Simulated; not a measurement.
A set of 12 reactions (group exchange), with CCSD(T)/CBS values in kJ/mol:

```csv
reaction,ΔE
`C[CH2][InH][O][SiH3]` + `CCCC(C)O` → `CC(C)CC(C)O` + `[CH3][InH][O][SiH3]`,-18.5
`C#CC(C)N` + `C=C` → `C#CC(N)C=C` + CH₄,-8.5
`F[Si]1([SiH3])BO1` + CH₄ → `C[Si]1([SiH3])BO1` + H–F,134.8
`[SiH3]C[Te][SiH3]` + `C=N` → `N=C[Te][SiH3]` + `C[SiH3]`,-11.9
`NCO[SiH2]F` + `C=CC` → `C=C(C)CN` + `O[SiH2]F`,-33.6
`C[SiH2][AlH][S][AlH2]` + CH₄ → `[CH3][AlH][SiH2]C` + `[AlH2][SH]`,138.6
`CC(C)C(C)(C)O` + `[SiH3][O][InH2]` → `[CH3][InH][O][SiH3]` + `CC(C)C(C)O`,-21.5
`C[SiH](Cl)B[SiH3]` + BH₃ → `B[SiH](C)B[SiH3]` + HCl,114.1
`[SiH3]O[SiH]([SiH3])Cl` + `FC1O[SiH2]1` → `F[C@H]1O[Si@H]1[SiH3]` + `O[SiH]([SiH3])Cl`,97.4
`CC(Cl)BCl` + `[CH3][SnH]([OH])[F]` → `[CH3][SnH]([F])[BH]Cl` + `CC(O)Cl`,111.6
`B[CH2][Al]([CH3])[SiH3]` + `BCl` → `BCBCl` + `[CH3][AlH][SiH3]`,19.0
`N[SiH](S)I` + CH₄ → `C[SiH](N)I` + H₂S,61.4
```

Calculated with an electronic-structure code (gas phase, PBE0-D4/def2-TZVP geometries, no zero-point term in ΔE). CCSD(T)/CBS adds triple-zeta CCSD(T) − MP2 to the extrapolated MP2 energy (def2 sets, frozen cores). This one scheme is used for every species. DFT in def2-TZVPP. Elements past krypton have def2 core potentials. For I, In, Sn, Te outer-core shells are correlated without core-valence functions, which leaves a few kJ/mol of doubt a bond. One conformer a species, not always the lowest. Close contacts that the SMILES don't draw, and that count in the energies: B···Cl 2.43 Å in `CC(Cl)BCl`.

(1) Give the mean, mean absolute and largest difference (level minus CCSD(T)/CBS, kJ/mol) for: r2SCAN-D4, PBE0-D4, ωB97X-V, ωB97M-V, B2PLYP, PBE, r2SCAN, PBE0, MP2/def2-TZVPP, SCS-MP2/def2-TZVPP, CCSD/def2-TZVPP, CCSD(T)/def2-TZVPP, MP2/def2-QZVPP, CCSD/CBS(def2). (Estimate.)

The largest T1 diagnostic in the set is 0.016, for `F[Si]1([SiH3])BO1` (customary mark 0.02).

CCSD(T)/CBS is a level of theory with its own doubt, and the functionals carry their triple-zeta basis error, so these figures describe this set and don't rank the functionals.

Answers

(1) The calculation gave: 
```json
{"level": "r2SCAN-D4", "mean": "-1.9", "mean absolute": "5.4", "largest": "-20.6"}
{"level": "PBE0-D4", "mean": "-4.0", "mean absolute": "5.8", "largest": "-18.3"}
{"level": "ωB97X-V", "mean": "-0.2", "mean absolute": "4.2", "largest": "8.1"}
{"level": "ωB97M-V", "mean": "0.5", "mean absolute": "3.4", "largest": "5.9"}
{"level": "B2PLYP", "mean": "-0.1", "mean absolute": "4.5", "largest": "-11.8"}
{"level": "PBE", "mean": "-7.6", "mean absolute": "10.2", "largest": "-30.2"}
{"level": "r2SCAN", "mean": "-2.2", "mean absolute": "5.7", "largest": "-21.7"}
{"level": "PBE0", "mean": "-5.1", "mean absolute": "6.8", "largest": "-20.4"}
{"level": "MP2/def2-TZVPP", "mean": "0.9", "mean absolute": "3.8", "largest": "8.4"}
{"level": "SCS-MP2/def2-TZVPP", "mean": "2.1", "mean absolute": "3.4", "largest": "12.2"}
{"level": "CCSD/def2-TZVPP", "mean": "-0.5", "mean absolute": "3.0", "largest": "-5.7"}
{"level": "CCSD(T)/def2-TZVPP", "mean": "-1.1", "mean absolute": "2.1", "largest": "-4.1"}
{"level": "MP2/def2-QZVPP", "mean": "1.7", "mean absolute": "4.7", "largest": "10.9"}
{"level": "CCSD/CBS(def2)", "mean": "0.5", "mean absolute": "2.2", "largest": "4.0"}
```

Wall times of runs on species here (2 to 21 atoms): PBE0-D4/def2-TZVPP single point (44 runs), 0.15 to 12 s each on 2 to 4 threads, plus one NVIDIA H100 GPU for 5 of the runs; wB97X-V/def2-TZVPP single point (44 runs), 0.4 to 15 s each on 2 to 4 threads, plus one NVIDIA H100 GPU for 5 of the runs; CCSD(T)/def2-QZVPP single point (9 runs), 0.75 to 59 s each on 2 threads, plus one NVIDIA H100 GPU for one of the runs; wB97M-V/def2-TZVPP single point (44 runs), 0.55 to 21 s each on 2 to 4 threads, plus one NVIDIA H100 GPU for 5 of the runs; PBE0-D4/def2-TZVP relaxation (44 runs), 0.6 s to 5.1 min each on 2 to 4 threads, plus one NVIDIA H100 GPU for 6 of the runs; PBE0-D4/def2-TZVP vibrational analysis (34 runs), 1.2 s to 4.6 min each on 2 to 4 threads, plus one NVIDIA H100 GPU for 2 of the runs. They ran on various AMD EPYC, Arm Neoverse and Intel Xeon processors (where recorded). Some hosts and some GPUs were shared, so the times are rough. The program was a development build.
